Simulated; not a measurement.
`[NH2][GeH]1[BH][O]1` + H₂ → `[BH]1[O][GeH2]1` + NH₃ at 600 K and 1 bar (hydrogenolysis of a Ge–N bond).

Program: an electronic-structure code. Geometries: PBE0-D4/def2-TZVP. ΔE: electronic, gas phase. CCSD(T)/CBS adds triple-zeta CCSD(T) − MP2 to the extrapolated MP2 energy (def2 sets, frozen cores). This one scheme is used for every species. For Ge outer-core shells are correlated without core-valence functions, which leaves a few kJ/mol of doubt a bond. Scalar relativity is left out up to krypton. One conformer a species, not always the lowest.

```tsv
species	CCSD(T)/CBS energy (Eh)	H − E (kJ/mol)	S (J/(mol·K))
`[NH2][GeH]1[BH][O]1`	-2233.21751	181.5	399.2
H₂	-1.17544	43.9	150.8
`[BH]1[O][GeH2]1`	-2177.88385	119.3	337.8
NH₃	-56.50880	112.4	219.5
```

H − E and S are ideal-gas, rigid-rotor, harmonic terms from PBE0-D4/def2-TZVP, for one conformer and one mirror image of each species. The MP2-based limit puts H₂ 0.8 mEh under its directly extrapolated value; such offsets cancel only in part. 1 Eh = 2625.50 kJ/mol, R = 8.31446 J/(mol·K).

Task: By hand: ΔE, ΔH, ΔS and ΔG.

Result: ΔE = (-2177.88385) + (-56.50880) − (-2233.21751) − (-1.17544) = 0.00030 Eh = 0.8 kJ/mol. Δ(H − E) = 119.3 + 112.4 − 181.5 − 43.9 = 6.3, so ΔH = 7.1 kJ/mol. ΔS = 337.8 + 219.5 − 399.2 − 150.8 = 7.3 J/(mol·K). ΔG = 7.1 − 600 × (7.3)/1000 = 2.7 kJ/mol.

Task: By hand: the equilibrium constant, and the temperature at which ΔG would vanish if ΔH and ΔS stayed fixed.

Result: log₁₀ K = −ΔG/(RT ln 10) = -0.2. ΔG = 0 at ΔH/ΔS = 973 K, though so small a ΔH makes that figure unsure.

TΔS isn't small against ΔH here. The sign of ΔG lies within the doubt. A doubt of 5 kJ/mol in ΔE shifts log₁₀ K by 0.4 here. Other conformers and mirror images would add mixing entropy, several J/(mol·K) or more a flexible species. These are equilibria of isolated gas molecules and say nothing of rates. Largest T1 diagnostic: 0.017 (customary marks: 0.02 for closed shells, 0.045 for open ones).

Wall times of runs on species here (2 to 8 atoms): PBE0-D4/def2-TZVP relaxation (4 runs), 0.15 to 26 s each; PBE0-D4/def2-TZVP vibrational analysis (4 runs), 0.15 to 66 s each. They ran on 2 threads of various AMD EPYC and Intel Xeon processors (where recorded). Some hosts were shared, and the program was a development build.
